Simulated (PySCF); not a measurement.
Continuum solvent and chemical shifts

Numbering as in the mapped SMILES `[BH3-:1][N+:2]#[C:3][CH2:4][C:5](=[O:6])[N:7]([CH3:8])[CH3:9]`. Each H is labelled by its parent atom.

GIAO PBE0/pcSseg-1 in PySCF 2.14 on one PBE0-D3(BJ)/def2-SVP conformer, non-relativistic, equivalent nuclei averaged. Solvents enter as an IEF-PCM continuum (acetone with ε = 20.5, dimethylsulfoxide with ε = 46.8) around the gas-phase geometry. Shifts are referred to BF3·OEt2, TMS computed in the same medium.

Gas phase, δ in ppm: B1 -36.4, C5 159.6, C3 112.7, C8 37.7, C9 34.5, C4 25.9, H(C4) 3.35, H(C9) 2.97, H(C8) 2.96, H(B1) 2.19. Dipole moment 6.06 D.

(1) How does each δ change in the continuum?

(2) Which nuclei move most (in ppm), and what does the model miss?

Answers

(1) 
```tsv
atoms	environment	Δδ, acetone	Δδ, dimethylsulfoxide
B1	boron bonded to N, 3 H	+0.4	+0.4
C5	amide carbonyl carbon	+3.5	+3.7
C3	nitrilium-type carbon	+7.7	+8.0
C8	methyl carbon bonded to N	+0.8	+0.8
C9	methyl carbon bonded to N	+0.6	+0.7
C4	sp3 CH2 α to a carbonyl	+1.3	+1.4
H(C4)	hydrogen on an sp3 CH2 α to a carbonyl	+0.47	+0.49
H(C9)	hydrogen on a methyl carbon bonded to N	+0.03	+0.03
H(C8)	hydrogen on a methyl carbon bonded to N	+0.14	+0.15
H(B1)	hydrogen on a boron bonded to N	-0.39	-0.40
```

Changes are relative to the gas phase. The dipole moment becomes 7.54 D in acetone, 7.61 D in dimethylsulfoxide.

(2) C3 (nitrilium-type carbon, +8.0 ppm) in dimethylsulfoxide. A continuum only polarises the solute; specific hydrogen bonds, the anisotropy of aromatic solvents and changes of geometry or conformer are outside it.

Run times: 3 timed runs behind this (PBE0/pcSseg-1 NMR shielding; inputs of 20 atoms) took 35 to 70 s of wall time each, on one thread of Intel Xeon Platinum 8581C (where recorded). Some hosts were shared, so the times are rough.
